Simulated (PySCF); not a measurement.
# Orbital levels and atomic charges

System: C14H12BN (graphitic B, N-doped PAH), SMILES C1=CB2C=CN3\C=C/C=C\C=C/C3=C2C=C1.

Cartesian coordinates (Å):
```
  1 C     2.658   -0.469    1.419
  2 C     3.255    0.294    0.507
  3 C     3.184    0.039   -0.928
  4 C     2.076   -0.048   -1.654
  5 N     0.769    0.259   -1.194
  6 C     0.203    1.359   -1.788
  7 C    -1.037    1.810   -1.495
  8 B    -1.868    1.046   -0.477
  9 C    -3.292    1.312    0.000
 10 C    -3.840    0.474    0.918
 11 C    -3.134   -0.639    1.452
 12 C    -1.863   -0.959    1.092
 13 C    -1.162   -0.177    0.128
 14 C     0.129   -0.492   -0.268
 15 C     0.818   -1.678    0.278
 16 C     1.873   -1.654    1.086
 17 H     2.823   -0.287    2.473
 18 H     3.914    1.098    0.809
 19 H     4.136   -0.093   -1.426
 20 H     2.129   -0.234   -2.720
 21 H     0.855    1.839   -2.508
 22 H    -1.364    2.695   -2.024
 23 H    -3.899    2.138   -0.352
 24 H    -4.852    0.626    1.283
 25 H    -3.645   -1.254    2.183
 26 H    -1.384   -1.816    1.552
 27 H     0.309   -2.617    0.098
 28 H     2.210   -2.571    1.555
```

Method: wB97X-D/6-31G*, gas phase, PySCF, fitting set def2-universal-JFIT up to Ne and JKFIT beyond, grid level 1.

Q: Give the orbital energies near the gap.

A: 
```csv
orbital,eV
HOMO-4,-9.40
HOMO-3,-9.33
HOMO-2,-8.82
HOMO-1,-7.99
HOMO,-7.19
LUMO,0.38
LUMO+1,1.24
LUMO+2,1.73
LUMO+3,2.26
```

Q: Give the partial charges of the non-hydrogen atoms.

A: 
```tsv
atom	Mulliken	IAO	Hirshfeld
C1	-0.16	-0.14	-0.03
C2	-0.18	-0.15	-0.04
C3	-0.15	-0.14	-0.04
C4	-0.04	-0.06	0.01
N5	-0.42	-0.06	0.01
C6	-0.03	-0.04	0.00
C7	-0.25	-0.28	-0.13
B8	0.15	0.09	0.04
C9	-0.24	-0.27	-0.13
C10	-0.16	-0.12	-0.04
C11	-0.19	-0.16	-0.06
C12	-0.17	-0.14	-0.06
C13	-0.04	-0.15	-0.09
C14	0.23	0.14	0.08
C15	-0.22	-0.16	-0.04
C16	-0.14	-0.13	-0.03
```

Run time: the TDDFT wB97X-D/6-31G* run behind this (28 atoms in its input) took 1.7 min of wall time on one thread of Arm Neoverse N1, with a peak memory of 0.65 GiB. The host was shared with other jobs, which can slow a run.
